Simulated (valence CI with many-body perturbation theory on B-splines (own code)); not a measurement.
## Fm XCVI: electric-dipole lines

Calculated by relativistic CI+MBPT: three valence electrons over a frozen Dirac-Fock core [He], radial functions for each j: 11 s, 11 p, 10 d, 8 f, 5 g, 2 h, with the one-electron correlation potential Σ1, the two-electron term Σ2, the three-electron term Σ3, Breit, model QED; selected CI, second order for the rest, scaled by the run's own slope (own B-spline code, finite nucleus).

The last digits are not significant, and no measured levels were compared; by estimate large intervals hold to a few tenths of a per cent, small ones and those within an open d or f shell to about a per cent.

Lines 1 to 50 of 560 in falling wavelength, among levels below 283830 × 10³ cm⁻¹, chosen from the strongest by gf and those to the six lowest levels. Wavelengths and rates use the calculated energies. Electric multipoles are in the length gauge, E1 and E2 with the static RPA response of the core. Weak lines are less certain than strong ones. Lines between different terms over intervals too small for the method are left out, as are lines whose strength nearly cancels. The highest levels of a list are the least certain.

Levels are named by their leading jj configuration (3d3/2^4 stands for four electrons in 3d with j = 3/2), which in mixed levels can hold well under half, so a name can repeat and another be missing. Letters in brackets count levels of one name in rising energy.

```csv
λ vac (nm),Upper,Lower,A (s⁻¹),S (a.u.) with core polarisation,S without
46.97,(2s 2p1/2 5g9/2) J=11/2,(2s 2p1/2 5f7/2) J=9/2,4.71e+08,2.89e-01,2.89e-01
28.45,(2s 2p1/2 5g7/2) J=7/2 [b],(2s 2p1/2 5f5/2) J=5/2 [b],1.87e+09,1.70e-01,1.70e-01
28.36,(2p1/2^2 5g7/2) J=7/2,(2p1/2^2 5f5/2) J=5/2,2.06e+09,1.85e-01,1.85e-01
28.30,(2s 2p1/2 5g7/2) J=7/2 [a],(2s 2p1/2 5f5/2) J=5/2 [a],2.07e+09,1.85e-01,1.85e-01
28.22,(2s^2 5g7/2) J=7/2,(2s^2 5f5/2) J=5/2,2.09e+09,1.85e-01,1.85e-01
27.93,(2s 2p1/2 5g7/2) J=9/2,(2s 2p1/2 5f5/2) J=7/2,2.12e+09,2.28e-01,2.28e-01
26.22,(2p1/2^2 5f7/2) J=7/2,(2p1/2^2 5d5/2) J=5/2,4.60e+09,3.28e-01,3.28e-01
25.52,(2s 2p1/2 5f7/2) J=5/2,(2s 2p1/2 5d5/2) J=3/2,4.44e+09,2.19e-01,2.19e-01
25.46,(2s 2p1/2 5f7/2) J=7/2 [b],(2s 2p1/2 5d5/2) J=5/2 [b],4.62e+09,3.01e-01,3.01e-01
25.27,(2s 2p1/2 5f7/2) J=7/2 [a],(2s 2p1/2 5d5/2) J=5/2 [a],5.09e+09,3.24e-01,3.24e-01
25.16,(2s 2p1/2 5f7/2) J=9/2,(2s 2p1/2 5d5/2) J=7/2,5.21e+09,4.10e-01,4.10e-01
24.41,(2s^2 5f7/2) J=7/2,(2s^2 5d5/2) J=5/2,5.70e+09,3.28e-01,3.28e-01
13.47,(2p1/2^2 4f7/2) J=7/2,(2p1/2^2 4d5/2) J=5/2,9.31e+09,8.98e-02,8.98e-02
13.25,(2s 2p1/2 4f7/2) J=7/2 [b],(2s 2p1/2 4d5/2) J=5/2 [b],8.43e+09,7.74e-02,7.74e-02
13.17,(2s 2p1/2 4f7/2) J=7/2 [a],(2s 2p1/2 4d5/2) J=5/2 [a],9.96e+09,8.98e-02,8.98e-02
12.94,(2s 2p1/2 4f7/2) J=9/2,(2s 2p1/2 4d5/2) J=7/2,1.05e+10,1.12e-01,1.12e-01
12.76,(2s^2 4f7/2) J=7/2,(2s^2 4d5/2) J=5/2,1.10e+10,8.97e-02,8.97e-02
12.49,(2s 2p1/2 5f5/2) J=3/2,(2s 2p1/2 5d3/2) J=1/2,2.94e+10,1.13e-01,1.13e-01
12.48,(2s 2p1/2 5f5/2) J=5/2 [b],(2s 2p1/2 5d3/2) J=3/2 [b],3.29e+10,1.89e-01,1.89e-01
12.40,(2p1/2^2 5f5/2) J=5/2,(2p1/2^2 5d3/2) J=3/2,4.04e+10,2.28e-01,2.28e-01
12.30,(2s^2 5f5/2) J=5/2,(2s^2 5d3/2) J=3/2,4.12e+10,2.27e-01,2.27e-01
12.30,(2s 2p1/2 5f5/2) J=5/2 [a],(2s 2p1/2 5d3/2) J=3/2 [a],4.11e+10,2.26e-01,2.26e-01
12.22,(2s 2p1/2 5f5/2) J=7/2,(2s 2p1/2 5d3/2) J=5/2,4.17e+10,3.01e-01,3.01e-01
11.62,(2p1/2^2 5d5/2) J=5/2,(2p1/2^2 5p3/2) J=3/2,6.35e+10,2.95e-01,2.95e-01
11.59,(2s 2p1/2 5d5/2) J=7/2,(2s 2p1/2 5p3/2) J=5/2,6.37e+10,3.92e-01,3.92e-01
11.53,(2s 2p1/2 5d5/2) J=5/2 [a],(2s 2p1/2 5p3/2) J=3/2 [a],6.47e+10,2.94e-01,2.94e-01
11.50,(2s 2p1/2 5d5/2) J=5/2 [b],(2s 2p1/2 5p3/2) J=3/2 [b],5.52e+10,2.49e-01,2.49e-01
11.49,(2s^2 5d5/2) J=5/2,(2s^2 5p3/2) J=3/2,6.46e+10,2.91e-01,2.91e-01
11.31,(2s 2p1/2 5d5/2) J=3/2,(2s 2p1/2 5p3/2) J=1/2,5.09e+10,1.46e-01,1.46e-01
6.583,(2s 2p1/2 4f5/2) J=5/2 [b],(2s 2p1/2 4d3/2) J=3/2 [b],5.84e+10,4.94e-02,4.94e-02
6.579,(2s^2 4f5/2) J=5/2,(2s^2 4d3/2) J=3/2,6.95e+10,5.86e-02,5.86e-02
6.545,(2s 2p1/2 4f5/2) J=7/2,(2s 2p1/2 4d3/2) J=5/2,6.97e+10,7.72e-02,7.72e-02
6.471,(2s 2p1/2 4f5/2) J=5/2 [a],(2s 2p1/2 4d3/2) J=3/2 [a],7.39e+10,5.93e-02,5.93e-02
6.439,(2p1/2^2 4f5/2) J=5/2,(2p1/2^2 4d3/2) J=3/2,8.08e+10,6.38e-02,6.38e-02
5.961,(2p1/2^2 4d5/2) J=5/2,(2p1/2^2 4p3/2) J=3/2,1.68e+11,1.05e-01,1.05e-01
5.953,(2s 2p1/2 4d5/2) J=7/2,(2s 2p1/2 4p3/2) J=5/2,1.66e+11,1.39e-01,1.39e-01
5.883,(2s 2p1/2 4d5/2) J=5/2 [a],(2s 2p1/2 4p3/2) J=3/2 [a],1.75e+11,1.06e-01,1.06e-01
5.850,(2s 2p1/2 4d5/2) J=5/2 [b],(2s 2p1/2 4p3/2) J=3/2 [b],1.50e+11,8.90e-02,8.90e-02
5.840,(2s 2p1/2 4d5/2) J=3/2,(2s 2p1/2 4p3/2) J=1/2,1.31e+11,5.17e-02,5.17e-02
5.838,(2s^2 4d5/2) J=5/2,(2s^2 4p3/2) J=3/2,1.74e+11,1.02e-01,1.02e-01
3.157,(2s 2p1/2 5d3/2) J=3/2 [b],(2s 2p1/2 5p1/2) J=1/2 [b],1.37e+12,8.49e-02,8.49e-02
3.152,(2s 2p1/2 5d3/2) J=1/2,(2s 2p1/2 5p1/2) J=1/2 [b],2.11e+12,6.53e-02,6.53e-02
3.124,(2p1/2^2 5d3/2) J=3/2,(2p1/2^2 5p1/2) J=1/2,2.56e+12,1.54e-01,1.54e-01
3.115,(2s 2p1/2 5d3/2) J=3/2 [a],(2s 2p1/2 5p1/2) J=1/2 [a],2.54e+12,1.52e-01,1.52e-01
3.113,(2s^2 5d3/2) J=3/2,(2s^2 5p1/2) J=1/2,2.57e+12,1.53e-01,1.53e-01
3.106,(2s 2p1/2 5d3/2) J=5/2,(2s 2p1/2 5p1/2) J=3/2,2.54e+12,2.25e-01,2.25e-01
3.083,(2s 2p1/2 5d3/2) J=3/2 [b],(2s 2p1/2 5p1/2) J=3/2,1.18e+12,6.85e-02,6.85e-02
3.064,(2s 2p1/2 5p3/2) J=1/2,(2s 2p1/2 5s) J=1/2 [b],2.42e+12,6.86e-02,6.86e-02
3.055,(2s 2p1/2 5p3/2) J=3/2 [b],(2s 2p1/2 5s) J=1/2 [b],1.61e+12,9.06e-02,9.06e-02
3.041,(2p1/2^2 5p3/2) J=3/2,(2p1/2^2 5s) J=1/2,2.95e+12,1.64e-01,1.64e-01
```

Run time: the calculation behind this took 73 s (wall time) on one thread of Arm Neoverse V2. The host was shared with other jobs, which can slow a run.
